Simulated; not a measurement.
cis-PdBr2(CNMe)2 (C4H6Br2N2Pd). The state is a singlet with charge 0. Geometry B3LYP-D4/def2-SVP; atoms count from 1.

```xyz
15

Br    1.654    3.396   -0.526
Br   -0.164    2.811    2.578
C    -0.655    0.152    1.400
C    -2.057   -1.473    2.820
C     0.840    0.630   -1.136
C     1.634   -0.290   -3.404
N    -1.280   -0.640    1.981
N     1.158    0.137   -2.143
Pd    0.372    1.555    0.516
H    -2.333   -0.919    3.729
H    -1.479   -2.366    3.101
H    -2.971   -1.788    2.294
H     2.184    0.533   -3.885
H     0.789   -0.586   -4.045
H     2.306   -1.152   -3.279
```

In the def2 sets Pd takes a core potential; there is no spin–orbit coupling. No other spin state of charge 0 was run. Another isomer (singlet) lies 0.23 eV lower at PBE0-D4/def2-TZVP; other spin states weren't run for this one.

Q: Estimate the Mulliken populations from the PBE0/def2-TZVP orbitals of the program.

A: 
```
atom  charge (e)  d electrons
 Br1       -0.39            –
 Br2       -0.39            –
  C3       -0.07            –
  C4       -0.27            –
  C5       -0.07            –
  C6       -0.27            –
  N7        0.04            –
  N8        0.04            –
 Pd9        0.32         8.63
 H10        0.18            –
 H11        0.17            –
 H12        0.17            –
 H13        0.18            –
 H14        0.17            –
 H15        0.17            –
```
Mulliken values and Mayer orders depend strongly on the basis.

Q: And the Mayer bond orders between bonded heavy atoms (over 0.3)?

A: Br1–Pd9 0.85 (2.47 Å); Br2–Pd9 0.85 (2.47 Å); C3–Pd9 0.69 (1.95 Å); C5–Pd9 0.69 (1.95 Å); C3–N7 2.49 (1.16 Å); C4–N7 0.92 (1.41 Å); C5–N8 2.49 (1.17 Å); C6–N8 0.92 (1.41 Å).
